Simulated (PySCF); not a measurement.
Work out the structure from these simulated measurements.

Formula: C7H10.

| Property | Result |
| --- | --- |
| Rotational structure | rotational constants A, B, C: 3.448, 2.275, 1.566 GHz [GFN2-xTB] |
| Triplet | lowest triplet excitation (Tamm–Dancoff): 4.27 eV [TDA PBE0/def2-SVPD] |
| UV, strongest line | among the 6 lowest singlet transitions: S4 at 6.58 eV (188 nm, f = 0.266) [TDDFT PBE0/def2-SVPD] |
| Polarisability | 83.7 au [PBE0/def2-SVPD] |
| Dipole | 0.63 D [PBE0/def2-SVPD] |
| 13C NMR | chemical shifts (computed TMS as zero) by class: 215.7 (1 C), 111.5 (1 C), 82.1 (1 C), 23.8 (1 C), 13.4 (2 C), 12.2 (1 C) ppm [GIAO PBE0/pcSseg-1] |
| UV, first state | lowest singlet excitation: 5.24 eV (236 nm, f = 0.000) [TDDFT PBE0/def2-SVPD] |
| 1H NMR | chemical shifts (computed TMS as zero) by class: 4.97 (2 H), 2.02 (3 H), 0.83 (2 H), 0.55 (1 H), 0.40 (2 H) ppm [GIAO PBE0/pcSseg-1] |

The electronic properties come from PySCF, for the isolated species, density fitting. Levels stand in brackets. Isolated species at its GFN2-xTB geometry (one conformer only). Each NMR value is the plain mean over a class of atoms that symmetry, rotation or inversion makes alike.

Question: What is the compound? Reason from the data.

Answer: Numbering: `[CH2:1]=[C:2]=[C:3]([CH3:4])[CH:5]1[CH2:6][CH2:7]1`. Its formula, C7H10, gives 3 degrees of unsaturation: 1 ring and 2 π bonds in the structure found. 7 carbons fall into 6 classes; from least to most shielded: central carbon of cumulated double bonds [C2] (215.7 ppm), outer carbon of cumulated double bonds [C3] (111.5 ppm), outer carbon of cumulated double bonds [C1] (82.1 ppm), methyl carbon [C4] (23.8 ppm), three-membered-ring carbon [C6/C7] (13.4 ppm, 2 C), three-membered-ring carbon [C5] (12.2 ppm). Hydrogen classes from least to most shielded: 2 H on an outer carbon of cumulated double bonds, C1 (4.97 ppm), 3 H on a methyl carbon, C4 (2.02 ppm), 2 H on 2 three-membered-ring carbons, C6/C7 (0.83 ppm), 1 H on a three-membered-ring carbon, C5 (0.55 ppm), 2 H on 2 three-membered-ring carbons, C6/C7 (0.40 ppm). By its constants the optimised geometry is an asymmetric top. Structure: `C(=C(C)C1CC1)=C`. Computed isomers that give other values at the same levels: `C#C[C@@H](C)C(=C)C` (13C chemical shifts (computed TMS as zero) by class: 157.3 (1 C), 119.4 (1 C), 93.0 (1 C), 76.3 (1 C), 34.5 (1 C), 26.6 (1 C), 26.0 (1 C) ppm); `C=C(C)[C@@H]1[C@@H]2C[C@@H]21` (13C chemical shifts (computed TMS as zero) by class: 146.6 (1 C), 119.6 (1 C), 51.1 (1 C), 27.4 (1 C), 25.0 (1 C), 5.8 (2 C) ppm); `CC1(C2CC2)C=C1` (13C chemical shifts (computed TMS as zero) by class: 131.8 (2 C), 29.9 (1 C), 26.2 (1 C), 21.7 (1 C), 5.9 (2 C) ppm). The assignments are read from this structure; whether some other isomer fits the data as well wasn't checked.

Conformer computed: `[CH2:1]=[C:2]=[C:3]([CH3:4])[CH:5]1[CH2:6][CH2:7]1`: C2–C3–C5–C6 -37°.

Wall times with 17 atoms in the input: PBE0/pcSseg-1 NMR shielding (4 runs), 21 to 70 s each; TDDFT PBE0/def2-SVPD, 34 s. They ran on one thread of Arm Neoverse V1 (where recorded). The times give a sense of scale, and aren't a controlled comparison. Some hosts were shared with other jobs, which can slow a run.
